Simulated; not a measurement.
The numbers below are computed, except where a source is named.
Ionisation ladder of berkelium, from Bk88+ to Bk96+. Each ion is in the ground configuration listed by NIST, and IE = E(next ion) - E(this ion), with E = 0 for the bare nucleus. Level of theory: scalar-relativistic Kohn-Sham, PBE, spin-unpolarised, spherical densities, point nucleus (a radial shooting solver on a logarithmic mesh with Libxc functionals).

\begin{tabular}{lrrrrrr}
species & configuration & E (hartree) & IE, Delta-SCF (eV) & IE, NIST (eV) & kind & error (eV) \\ \hline
Bk88+ & [He] 2s2 2p5 & -19421.2109 & 30165 & 28800 & theory & +1365.2 \\
Bk89+ & [He] 2s2 2p4 & -18312.6600 & 30650 & 29300 & theory & +1350.3 \\
Bk90+ & [He] 2s2 2p3 & -17186.2833 & 31136 & 29800 & theory & +1336.4 \\
Bk91+ & [He] 2s2 2p2 & -16042.0412 & 31623 & 35500 & theory & -3877.2 \\
Bk92+ & [He] 2s2 2p1 & -14879.9258 & 32108 & 36200 & theory & -4092.0 \\
Bk93+ & [He] 2s2 & -13699.9791 & 37174 & 37000 & theory & +173.6 \\
Bk94+ & [He] 2s1 & -12333.8734 & 37613 & 37458 & theory & +154.9 \\
Bk95+ & [He] & -10951.6381 & 148128 & 146917 & theory & +1211.1 \\
Bk96+ & 1s1 & -5508.0322 & 149881 & 149398 & theory & +483.2 \\
\end{tabular}

Reference values: NIST Atomic Spectra Database (exp. = measured, semi-emp. = semi-empirical, theory = theoretical value adopted there). Errors are taken from the NIST values before rounding. The ionisation energy per charge of the ion left behind rises most, in proportion, at Bk95+ ([He]), from 395.92 to 1543.0 eV. Spin polarisation and multiplet splitting are left out, so open shells lie too high by an amount that depends on their filling. Spin-orbit splitting is averaged out at the scalar-relativistic level. Nuclear size, the Breit interaction and QED, all absent here, shift the 1s and 2s values of heavy ions.

Beside tabulated values, note that spin-unpolarised runs miss the spin-polarisation part of the exchange energy of open shells, and scalar-relativistic runs lack spin-orbit coupling.

Run times: 9 timed runs behind this took 0.02 to 0.05 s of wall time each (median 0.04 s), on one thread (processor not recorded).
